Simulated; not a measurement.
Basis sets compared for (MeBe-mu-F)2 (C₂H₆Be₂F₂). Charge 0, multiplicity 1. Geometry r2SCAN-D4/def2-SVP. The program on 4 threads of Arm Neoverse V1 on a shared host; times are rough, and most runs start from earlier orbitals.

Cartesian coordinates in Å:
```
Be -0.241 0.407 1.040
C -0.623 0.962 2.579
F 1.097 0.107 0.225
Be 0.263 -0.370 -1.049
C 0.626 -0.961 -2.579
F -1.076 -0.066 -0.235
H 0.232 1.434 3.093
H -0.968 0.142 3.237
H -1.444 1.701 2.568
H 0.551 -2.064 -2.620
H -0.067 -0.585 -3.353
H 1.649 -0.708 -2.907
```

Binding counts from free atoms (Be singlet, C triplet, F doublet, H doublet) in the same basis, without a counterpoise term.

```
           level  functions  energy (Eh)  HOMO (eV)  LUMO (eV)  binding per atom (eV)  wall time
       HF/STO-3G         36    -303.5384     -10.09       7.28                   3.78     0.15 s
        HF/6-31G         66    -307.5400     -11.73       3.65                   3.04      0.3 s
 PBE-D4/def2-SVP        104    -308.5964      -6.96      -0.52                   4.08     0.96 s
PBE0-D4/def2-SVP        104    -308.6287      -8.40       0.21                   4.01      1.2 s
```

Task: Estimate the rows for PBE-D4/def2-TZVP, PBE0-D4/def2-TZVP.

Result: 
```
            level  functions  energy (Eh)  HOMO (eV)  LUMO (eV)  binding per atom (eV)  wall time
 PBE-D4/def2-TZVP        198    -308.9649      -6.99      -0.86                   4.04      1.7 s
PBE0-D4/def2-TZVP        198    -308.9936      -8.38      -0.22                   3.98      2.2 s
```
